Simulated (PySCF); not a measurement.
# Heteronuclear NMR

Geometry:
| atom | x (Å) | y (Å) | z (Å) |
| --- | --- | --- | --- |
| F1 | -3.670 | 0.772 | -0.455 |
| C2 | -2.480 | 1.442 | -0.549 |
| C3 | -1.328 | 0.502 | -0.517 |
| C4 | -1.389 | -0.843 | -0.424 |
| C5 | -0.015 | -1.440 | -0.425 |
| C6 | 0.879 | -0.238 | -0.531 |
| C7 | 2.262 | -0.137 | -0.576 |
| C8 | 2.845 | 1.130 | -0.677 |
| C9 | 2.051 | 2.278 | -0.733 |
| C10 | 0.659 | 2.184 | -0.687 |
| C11 | 0.076 | 0.920 | -0.586 |
| H12 | -2.411 | 2.164 | 0.286 |
| H13 | -2.473 | 2.025 | -1.489 |
| H14 | -2.312 | -1.419 | -0.358 |
| H15 | 0.184 | -2.024 | 0.492 |
| H16 | 0.132 | -2.139 | -1.268 |
| H17 | 2.890 | -1.031 | -0.534 |
| H18 | 3.933 | 1.224 | -0.714 |
| H19 | 2.525 | 3.259 | -0.812 |
| H20 | 0.046 | 3.088 | -0.730 |

No relativistic terms, rapidly exchanging positions averaged, in vacuum, single conformer. Structure optimised with PBE0-D3(BJ)/def2-SVP; spin–spin couplings from B3LYP/pcJ-1 (spin–dipole term only in couplings to heteroatoms); shielding tensors at PBE0/pcSseg-1 (GIAO); PySCF 2.14.

Q: What are the ¹⁹F shifts?

A: 
```tsv
atoms	environment	σ (ppm)	δ (ppm)
F1	fluorine on an sp3 carbon	438.1	-237.0
```

Shieldings were converted by a linear fit to measured shifts: ¹⁹F (scatter 6.9 ppm rms, 7.7 ppm with the 5 outliers that the fit left out vs CFCl3, solution or neat liquid, with a term for F on sp3 carbon). A few per cent of atoms miss by over 2 rms, more outside the fitted compound classes. Couplings are scaled by factors fitted to measured values: ²J(H,H) × 0.91 (rms 0.6 Hz), ³J(H,H) × 0.91 (rms 0.4 Hz, 0.5 with 2 outliers), ¹J(C,F) × 0.77 (rms 7.3 Hz), ²J(C,F) × 1.09 (rms 1.9 Hz, 5.0 with 1 outliers), ³J(C,F) × 1.48 (rms 1.3 Hz); all others are unscaled and can be 10–30 % off.

Couplings (the largest are listed; each averaged over equivalent pairs): ¹J(F1,C2) = -182.5 Hz, ²J(F1,H12) = 53.9 Hz, ²J(F1,C3) = 17.7 Hz, ³J(F1,C4) = 14.3 Hz, ³J(F1,C11) = 8.0 Hz.

On a 500 MHz spectrometer ¹⁹F resonates near 470.5 MHz, so 1 ppm is 470.5 Hz.

Wall time of the runs with 20 atoms in the input: PBE0/pcSseg-1 NMR shielding, 62 s; B3LYP/pcJ-1 indirect spin-spin coupling, 3.4 min. They ran on one thread of Arm Neoverse V2. The times give a sense of scale, and aren't a controlled comparison. The hosts were shared with other jobs, which can slow a run.
